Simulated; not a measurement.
Kinetic energies: the exact non-interacting value of the Kohn-Sham orbitals and orbital-free approximations, as 100 (|E| - |E exact|)/|E exact|, negative where the magnitude is too small. Species: Ba41+ [Ne] 3s2 3p3; C4+ [He]; I2+ [Kr] 4d10 5s2 5p3; Ba [Xe] 6s2; Be [He] 2s2. Calculated with a radial shooting solver on a logarithmic mesh with Libxc functionals: non-relativistic Kohn-Sham, LDA (Slater exchange, Perdew-Wang correlation), spin-polarised, spherical densities, point nucleus. Every spin shell is full or empty, so the densities are truly spherical. Functionals are evaluated on that one density, not self-consistently.

| functional | Ba41+ | C4+ | I2+ | Ba | Be |
|---|---|---|---|---|---|
| exact (hartree) | 6390.61 | 31.9187 | 6910.06 | 7876.22 | 14.3088 |
| Thomas-Fermi | -6.64 | -8.97 | -5.21 | -5.16 | -10.26 |
| von Weizsacker | -49.34 | 0.00 | -59.26 | -59.99 | -6.60 |
| TF + vW | +44.02 | +91.03 | +35.53 | +34.86 | +83.14 |
| TF + vW/9 | -1.01 | +2.14 | -0.69 | -0.71 | +0.12 |
| LC94 | -0.29 | +1.69 | +0.05 | +0.03 | +0.09 |
| APBEK | -0.21 | +1.55 | +0.10 | +0.07 | +0.10 |
| revAPBEK | +0.05 | +2.44 | +0.28 | +0.24 | +0.92 |
| Pearson | -1.60 | -2.85 | -0.91 | -0.92 | -4.20 |
| DePristo-Kress | -0.38 | +2.24 | -0.12 | -0.15 | -1.38 |

Timing: 5 timed runs behind this took 0.06 to 0.25 s of wall time each (median 0.11 s), on one thread (processor not recorded).
